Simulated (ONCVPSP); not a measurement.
# lead (Pb) ONCV: all-electron and pseudo phase curves

* Element: Pb
* Generator: ONCVPSP 4.0.1
* Type: optimised norm-conserving Vanderbilt (ONCV)
* Functional: PBE
* Relativity: scalar-relativistic
* Frozen core: [Xe] 4f14
* Valence charge: 14
* Reference configuration: 5d10 6s2 6p2
* Partial waves: 6s: rc 1.75 bohr, ncon 4, nbas 8, qcut 3.3 1/bohr, 2 projectors, debl 1.5 Ha; 6p: rc 1.95 bohr, ncon 4, nbas 8, qcut 4.5 1/bohr, 1 projector; 5d: rc 1.90 bohr, ncon 5, nbas 9, qcut 8.8 1/bohr, 2 projectors, debl 2.3 Ha
* Local potential: polynomial inside 1.55 bohr (lpopt 1, dvloc0 6 Ha)
* Core correction: Teter function, fcfact 5.25, rcfact 1.35

The phase is arctan(r·R′/R) of the radial function R(r), unwrapped; energies in Ha, scanned from -2 to 5 Ha. A pole is an energy at which the radial function vanishes at the test radius. The pseudo phase is shifted by a multiple of π to meet the all-electron one at the reference energy, and phase errors are pseudo minus all-electron; the curves can meet again beyond the range given. Levels narrower than the energy grid can be missing from the lists of poles.

```csv
channel,radius (bohr),reference energy (Ha),"poles, all-electron","poles, pseudo",unbroken range about the reference energy with phases within 0.05 rad,phase error 1 Ha above the reference energy (rad)
s,1.77,-0.44,3.38,"2.53, 4.17",below 2.5,-0.000
p,1.97,-0.13,3.46,1.33,-1.6 to 0.3,-0.169
d,1.93,-0.78,-0.33,-0.33,the whole range,-0.000
```

Note: no bound ghost flagged; GHOST(+) flagged for s at 72.4 eV.

Phases in the p channel:

```tsv
E (Ha)	all-electron	pseudo
-1.98	1.258	1.197
-1.62	1.195	1.144
-1.26	1.111	1.068
-0.90	0.983	0.949
-0.54	0.762	0.743
-0.18	0.345	0.344
0.18	-0.297	-0.330
0.54	-0.821	-0.931
0.90	-1.104	-1.278
1.26	-1.260	-1.521
1.62	-1.356	-1.826
1.98	-1.422	-2.765
2.34	-1.470	-4.005
2.70	-1.508	-4.327
3.06	-1.540	-4.455
3.42	-1.568	-4.529
3.78	-1.594	-4.578
4.14	-1.620	-4.616
4.50	-1.647	-4.646
4.86	-1.676	-4.673
```

Run time: the ONCVPSP run behind this took 4.7 s of wall time on one thread (processor not recorded).
